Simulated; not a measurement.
Consider the redistribution: `C[NH][Ti]([F])([F])[Cl]` + `C#CC[TeH]` → `C#[C][Ti]([F])([F])[Cl]` + `CNC[TeH]`.

Isolated molecules relaxed with PBE0-D4/def2-TZVP; ΔE leaves out vibrations. CCSD(T)/CBS is the MP2 limit (def2-TZVPP, def2-QZVPP) plus CCSD(T) − MP2 in def2-TZVPP, frozen cores. DFT in def2-TZVPP. HSE06 is defined as in plane-wave codes. def2 core potentials past Kr. For Te, Ti outer-core shells are correlated without core-valence functions, which leaves a few kJ/mol of doubt a bond. Scalar relativity is left out up to krypton. Each species was taken in one conformer, which may not be the lowest.

`C[NH][Ti]([F])([F])[Cl]`:

Z-matrix (Å, degrees):
```
C
Ti 1 2.941
N 1 1.446 2 30.1
H 1 1.094 2 126.2 3 68.4
H 1 1.095 2 119.4 3 -82.0
H 1 1.092 2 80.1 3 173.1
F 2 1.757 1 89.1 3 -141.0
F 2 1.751 1 128.9 3 -18.2
Cl 2 2.211 1 101.0 3 110.3
H 3 1.014 1 113.7 2 -175.3
```

`C#CC[TeH]`:

Cartesian coordinates in Å:
```
C -0.862 -1.895 -0.586
C -0.307 -0.948 -0.099
C 0.345 0.208 0.454
Te -0.044 1.913 -0.834
H -1.350 -2.742 -1.008
H -0.042 0.449 1.443
H 1.425 0.073 0.502
H 0.836 2.942 0.128
```

`C#[C][Ti]([F])([F])[Cl]`:

Cartesian coordinates in Å:
```
C -1.193 -0.642 1.616
C -0.524 -0.260 0.678
Ti 0.555 0.384 -0.879
F 0.622 2.117 -0.820
F -0.221 -0.144 -2.339
Cl 2.542 -0.478 -0.697
H -1.781 -0.978 2.441
```

`CNC[TeH]`:

Cartesian coordinates in Å:
```
C 0.065 0.969 -1.328
N 0.328 -0.264 -0.615
C -0.373 -0.349 0.635
Te -0.020 -2.292 1.506
H 0.653 0.991 -2.247
H 0.290 1.878 -0.748
H -0.991 1.008 -1.609
H 1.321 -0.393 -0.466
H -1.445 -0.258 0.454
H -0.086 0.393 1.394
H 0.257 -1.684 3.024
```

| level | ΔE (kcal/mol) |
| --- | --- |
| PBE-D4 | 27.6 |
| r2SCAN0-D4 | 28.3 |
| HSE06-D4 | 28.1 |
| BHLYP-D4 | 28.4 |
| HSE06 | 27.8 |
| RPA@PBE/def2-TZVPP | 24.5 |
| SCS-MP2/def2-TZVPP | 27.6 |
| MP2/CBS(def2) | 30.0 |

Problem. What does CCSD(T)/CBS give? (Estimate.)

Solution. The calculation gave: +28.0 kcal/mol. The listed levels differ from it by -0.4, 0.3, 0.1, 0.4, -0.2, -3.5, -0.4, 2.0 kcal/mol.

Largest T1 diagnostic among the species: 0.023, so the coupled-cluster value is less sure than usual.

At CCSD(T), def2-SVP lies −1.2 kcal/mol from the extrapolated value and def2-TZVPP −1.3 kcal/mol. Leaving LDA and LC-ωPBE aside and taking each functional with its dispersion term where it has one, the values, not all of them listed here, spread over 2.1 kcal/mol, from B97M-V to CAM-B3LYP-D4. LDA lies +1.7 kcal/mol from PBE without D4. In def2-TZVPP, CCSD(T) changes the Hartree–Fock value by +1.0 kcal/mol (the triples alone add −0.0 kcal/mol) and MP2 changes it by +3.0 kcal/mol.

CCSD(T)/CBS has its own doubt, a few kJ/mol and more with outer-core shells, so smaller differences from it don't rank the levels.

Wall-clock times of runs on species here (7 to 11 atoms): HSE06-D4/def2-TZVPP single point, 2.5 s on 4 threads; PBE0-D4/def2-TZVPP single point (4 runs), 2 to 3.7 s each on 2 to 4 threads, plus one NVIDIA H100 GPU for one of the runs; BHLYP-D4/def2-TZVPP single point (4 runs), 2.4 to 8 s each on 2 to 4 threads, plus one NVIDIA H100 GPU for one of the runs; CCSD(T)/def2-SVP single point (4 runs), 4.5 to 8 s each on 2 to 4 threads, plus one NVIDIA H100 GPU for one of the runs; MP2/def2-QZVPP single point (4 runs), 8 to 22 s each on 2 to 4 threads, plus one NVIDIA H100 GPU for one of the runs; PBE0-D4/def2-TZVP vibrational analysis (4 runs), 74 s to 2.3 min each on 2 to 4 threads, plus one NVIDIA H100 GPU for one of the runs. They ran on AMD EPYC 7R13 or Arm Neoverse V2 (where recorded). Some hosts and some GPUs were shared, and the program was a development build.
